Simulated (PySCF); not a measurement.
## Two-dimensional NMR puzzle

Compound of formula C$_{8}$H$_{9}$F$_{3}$. Correlations simulated from computed shifts and couplings:

HSQC (one-bond C–H):
```csv
δH,δC,"¹J(C,H) (Hz)"
3.19,33.2,140
2.76,40.3,152
2.65,31.4,142
2.51,22.7,142
2.46,29.6,139
2.43,32.1,151
2.36,31.4,143
2.26,22.7,140
1.99,29.6,141
```

COSY cross peaks (|J| ≥ 2 Hz):
```csv
δH,δH,abs. J (Hz),bonds
3.19,2.76,9.3,3
3.19,2.65,13.6,3
3.19,2.36,8.1,3
2.76,2.51,2.8,3
2.76,2.43,5.6,3
2.76,2.26,9.7,3
2.65,2.43,9.0,3
2.65,2.36,14.2,2
2.51,2.46,6.9,3
2.51,2.26,14.7,2
2.51,1.99,10.2,3
2.46,2.43,9.1,3
2.46,2.26,14.1,3
2.46,1.99,14.0,2
2.43,2.36,3.0,3
2.43,1.99,2.5,3
2.26,1.99,7.0,3
```

HMBC (two and three bonds, |J| ≥ 2.5 Hz):
```csv
δH,δC [abs. J in Hz]
3.19,"40.3 [4.6], 31.4 [5.0], 22.7 [6.4]"
2.76,"32.1 [3.0], 31.4 [6.7], 29.6 [6.5]"
2.65,"135.6 [3.3], 40.3 [2.6], 33.2 [3.2], 32.1 [3.2], 29.6 [6.4]"
2.51,"40.3 [4.1], 33.2 [8.2], 32.1 [7.1], 29.6 [3.2]"
2.46,"32.1 [3.8], 31.4 [7.2], 22.7 [4.1]"
2.43,"40.3 [2.9], 33.2 [6.1], 22.7 [6.1]"
2.36,"135.6 [6.1], 40.3 [4.3], 33.2 [3.8], 32.1 [4.0], 29.6 [9.9]"
2.26,"40.3 [4.0], 33.2 [6.6], 29.6 [4.0]"
1.99,"40.3 [6.6], 32.1 [3.8], 31.4 [9.6], 22.7 [3.0]"
```

Carbons without hydrogens: δ 161.9, 135.6.

- PBE0-D3(BJ)/def2-SVP structure
- GIAO PBE0/pcSseg-1 shieldings
- J: B3LYP/pcJ-1 (spin–dipole term only in couplings to heteroatoms)
- run in PySCF 2.14.0 with density-fitted response routines
- non-relativistic, in vacuum, a single conformation

δ = σ(ref) − σ, references computed at the same level: TMS for ¹H (σ = 31.27 ppm) and ¹³C (σ = 184.41 ppm).

Exchangeable hydrogens are left out of these lists, and C,H couplings along chains are those of one rotamer, so weak HMBC peaks may be missing or extra.

Question: Assemble the structure.

Answer: `C1[C@H]2C[C@@H](C(=C(F)F)F)[C@H]2C1`.

Mapped SMILES: `[F:1][C:2]([F:3])=[C:4]([F:5])[C@@H:6]1[CH2:7][C@@H:8]2[CH2:9][CH2:10][C@H:11]12`. Each H is labelled by its parent atom. Ha(C7) is cis to C4 on the ring; Ha(C9), Ha(C10) are cis to C6 on the ring; Hb(C7) is trans to C4 on the ring; Hb(C9), Hb(C10) are trans to C6 on the ring.

1. δC 161.9 is C2, a fully substituted alkene carbon.
2. δC 135.6 is C4, a fully substituted alkene carbon.
3. δC 40.3 is C11, an sp3 CH in a ring (δH 2.76).
4. δC 33.2 is C6, an allylic sp3 CH (δH 3.19).
5. δC 32.1 is C8, an sp3 CH in a ring (δH 2.43).
6. δC 31.4 is C7, an sp3 CH2 in a ring (δH 2.36, 2.65).
7. δC 29.6 is C9, an sp3 CH2 in a ring (δH 1.99, 2.46).
8. δC 22.7 is C10, an sp3 CH2 in a ring (δH 2.51, 2.26).
9. HMBC from δH 2.65 reaches the proton-free carbon C4.
10. HMBC from δH 2.36 reaches the proton-free carbon C4.
11. COSY links 3.19–2.76, 3.19–2.65, 3.19–2.36, 2.76–2.51, 2.76–2.43, 2.76–2.26.

The shifts were computed for this structure. Such data don't tell enantiomers apart.

Common functionals overestimate the size of one-bond C–F couplings by tens of Hz; these are unscaled. Unscaled 3J(H,H) at this level run about 10 % above measured values. Shifts are as computed. Against solution values, carbons near 30 ppm lie about +2 ppm off and those near 130 ppm about +5 ppm (rms about the fit 1.9 ppm; single classes can miss by 10 ppm). Of 1328 compounds with measured shifts, 309 miss one by over three times the rms of a fit or turn the order of signals round; such compounds aren't used in these exercises. Signals without a measured value on file couldn't be tested in this way; 1H shifts scatter by 0.2 ppm about their fit, and single ones miss by 0.5 ppm. 3J across rotatable bonds or in flexible rings reflects this conformer alone.

Wall-clock times with 20 atoms in the input: PBE0/pcSseg-1 NMR shielding, 37 s; B3LYP/pcJ-1 indirect spin-spin coupling, 2 min. They ran on 2 threads of Intel Xeon Platinum 8259CL. The times give a sense of scale, and aren't a controlled comparison. The hosts were shared with other jobs, which can slow a run.
